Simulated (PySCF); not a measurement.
Vertical excitations of a molecule C3H8O2Si from TDDFT-PBE/def2-SVPD in PySCF, as energy in eV (oscillator strength): 3.96 (0.001), 5.00 (0.001), 5.31 (0.003), 5.80 (0.027), 5.97 (0.022), 6.42 (0.021), 6.53 (0.016), 6.60 (0.005), 6.69 (0.010), 6.72 (0.010). Lowest triplet (TDA): 3.39 eV. Geometry: B3LYP-D3(BJ)/def2-SVP. One conformer was computed; it need not be the lowest.

Which molecule gave these data?
A) C1CO[SiH2]CO1
B) [SiH3]O[C@@H]1CCO1
C) C[C@@H](C=O)[SiH2]O
D) O=CCOC[SiH3]

C, C[C@@H](C=O)[SiH2]O
